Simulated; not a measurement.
Consider the formal exchange of groups at a C–C bond: `CCC(O)(F)F` + `BO` → `CCBO` + `OC(F)F`.

Gas-phase electronic energies from the program, PBE0-D4/def2-TZVP geometries. CBS: MP2 limit from def2 TZ/QZ plus the TZ coupled-cluster correction, frozen cores. This one scheme is used for every species. Functionals use def2-TZVPP. B3LYP here is the variant with VWN-RPA as its local correlation; programs differ in this. One conformer a species, not always the lowest.

`CCC(O)(F)F`:

```xyz
12

C     1.298    0.682   -0.537
C    -0.124    0.673   -0.010
C    -0.633   -0.711    0.293
O    -1.903   -0.663    0.759
F     0.171   -1.340    1.202
F    -0.575   -1.507   -0.816
H     1.990    0.250    0.187
H     1.379    0.113   -1.465
H     1.617    1.705   -0.740
H    -0.817    1.113   -0.730
H    -0.208    1.249    0.914
H    -2.195   -1.565    0.942
```

`BO`:

Cartesian coordinates in Å:
```
B -0.051 0.184 -0.375
O 0.637 -0.304 0.676
H 0.590 0.658 -1.266
H -1.252 0.136 -0.398
H 0.076 -0.673 1.363
```

`CCBO`:

```xyz
11

C    -1.001   -0.966   -0.396
C    -0.374    0.380   -0.038
B     1.194    0.360    0.038
O     1.906    1.039    0.969
H    -0.813   -1.713    0.380
H    -2.084   -0.890   -0.521
H    -0.585   -1.357   -1.328
H    -0.821    0.779    0.882
H    -0.626    1.108   -0.824
H     1.852   -0.252   -0.760
H     1.352    1.512    1.597
```

`OC(F)F`:

```xyz
6

O    -0.330    1.035   -0.073
C     0.250   -0.155    0.169
F     0.693   -0.731   -0.975
F    -0.631   -1.035    0.704
H    -1.069    0.905   -0.679
H     1.087   -0.018    0.854
```

(1) Is it downhill or uphill in electronic energy at CCSD(T)/CBS, and by how much? (Best estimate.)

(2) What do these levels give: PBE-D4, PBE0-D4, B3LYP-D4, ωB97X-V, MP2/def2-TZVPP, HF/def2-QZVPP? (Best estimate.)

Largest T1 diagnostic among the species: 0.014.

## Answers

(1) The program gave: Downhill: ΔE = -0.09 eV.

(2) The calculation gave: PBE-D4 -0.17, PBE0-D4 -0.15, B3LYP-D4 -0.13, ωB97X-V -0.07, MP2/def2-TZVPP -0.10, HF/def2-QZVPP -0.09 eV.

The D4 term adds +0.03 eV with B3LYP and +0.02 eV with PBE0; it sums over pairs of atoms, weighted by their polarisabilities, and B3LYP, whose exchange is more repulsive, gets the larger term.

Wall times of runs on species here (5 to 12 atoms): PBE-D4/def2-TZVPP single point (4 runs), 0.75 to 6.5 s each on 2 to 4 threads; B3LYP-D4/def2-TZVPP single point (4 runs), 0.85 to 9.5 s each on 2 to 4 threads; wB97X-V/def2-TZVPP single point (4 runs), 2.3 to 15 s each on 2 to 4 threads; CCSD(T)/def2-QZVPP single point, 37 s on 2 threads; MP2/def2-QZVPP single point (3 runs), 7.5 to 40 s each on 2 to 4 threads; CCSD(T)/def2-TZVPP single point (4 runs), 2.5 s to 6.5 min each on 2 to 4 threads. The processor was Arm Neoverse V1 (where recorded). Some hosts were shared, so the times are rough. The program was a development build.
